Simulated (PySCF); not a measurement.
Consider 3-fluoroaniline, `Nc1cccc(F)c1` (C6H6FN). Numbering: `[NH2:1][c:2]1[cH:3][cH:4][cH:5][c:6]([F:7])[cH:8]1` These are map numbers, not IUPAC locants.

Computed at ωB97X-D3(BJ)/def2-TZVP // PBE0-D3(BJ)/def2-SVP with PySCF (density fitting, grid level 2). Zero-point and thermal terms (298.15 K, 1 bar) come from unscaled PBE0-D3(BJ)/def2-SVP harmonic frequencies, with soft modes damped to free rotors in the entropy.

Problem. Rank these of its sites by proton affinity, highest first.
A. C8 (aromatic carbon)
B. C3 (aromatic carbon)
C. C5 (aromatic carbon)
D. C4 (aromatic carbon)

Solution. C (891 kJ/mol), B (878 kJ/mol), A (865 kJ/mol), D (755 kJ/mol).

Not ranked, since the method can't order them against a listed neighbour: N1 (871 kJ/mol).

Problem. For C5 (aromatic carbon), what are ΔE (electronic) and ΔG(298 K) of removing the proton again?

Solution. ΔE = 918 and ΔG = 859 kJ/mol, beside ΔH = 891 kJ/mol. The protonated species is `[NH2+]=C1C=CCC(F)=C1`.

Problem. Of those listed, which site of protonation is favoured in chloroform (IEF-PCM), and by how much?

Solution. C5 (aromatic carbon), by 11 kJ/mol over C3 (aromatic carbon); the gas phase favours the same one.

Note: the order of C3 and N1, of N1 and C8 is undecided: the gaps lie inside the method's error (some 10 kJ/mol, one structure a species).

The PySCF run behind this (14 atoms in its input) took 48 min (wall time) on one thread of Intel Xeon 6975P-C, with a peak memory of 1.6 GiB. The host was shared with other jobs.
